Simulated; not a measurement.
No5+, 97 electrons, occupied as [Rn] 5f11 (the NIST ground configuration). All-electron calculation, non-relativistic Kohn-Sham, SCAN, spin-polarised, spherical densities, point nucleus; open shells are filled with parallel spins first (spin-orbit coupling, left out, can overturn this in heavy ions); meta-GGA in the generalised Kohn-Sham scheme; relativity is left out, which matters for an element this heavy. Program: a radial shooting solver on a logarithmic mesh with Libxc functionals.

Unscreened Slater integrals over Kohn-Sham orbitals (cm^-1). They are taken over the spin-up orbitals.

integral,value
"F0(6p,6p)",130950
"F2(6p,6p)",72796
"F0(6p,5f)",154070
"F2(6p,5f)",60227
"G2(6p,5f)",28011
"G4(6p,5f)",22476
"F0(6p,6s)",136200
"G1(6p,6s)",95221
"F0(5f,5f)",222670
"F2(5f,5f)",113140
"F4(5f,5f)",74987
"F6(5f,5f)",55511
"F0(5f,6s)",164510
"G3(5f,6s)",31172
"F0(6s,6s)",142400

Derived for the open shells (J is the average intra-shell exchange parameter used in DFT+U). 5f: F4/F2 = 0.663, F6/F2 = 0.491, J = (286 F2 + 195 F4 + 250 F6)/6435 = 9457 cm^-1.

Run time: the run behind this needed 0.35 s of wall time on one thread (processor not recorded).
